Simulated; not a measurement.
Values are calculated unless marked as measured or tabulated.
Removal energies from the astatine ion At+, [Hg] 6p(1/2: 2, 3/2: 2), by Delta-SCF beside the eigenvalue of the level emptied. Level of theory: Dirac Kohn-Sham, BLYP, spin-unpolarised, spherical densities, finite nucleus; Fermi nuclear charge, rms radius of each element as measured or else 0.836 A^(1/3) + 0.57 fm (a radial shooting solver on a logarithmic mesh with Libxc functionals). Sub-shells are occupied by j as written (lower j first in brackets).

removed from                                  final configuration  Delta-SCF (eV)  -eigenvalue (eV)
6p3/2                                     [Hg] 6p(1/2: 2, 3/2: 1)          17.297            13.167
6p1/2                                     [Hg] 6p(1/2: 1, 3/2: 2)          21.032            16.475
6s1/2                       [Xe] 4f14 5d10 6s1 6p(1/2: 2, 3/2: 2)          32.337            27.198
5d5/2         [Xe] 4f14 5d(3/2: 4, 5/2: 5) 6s2 6p(1/2: 2, 3/2: 2)          53.378            45.995

Timing: 5 timed runs behind this needed 0.2 to 0.28 s of wall time each (median 0.21 s), on one thread (processor not recorded).
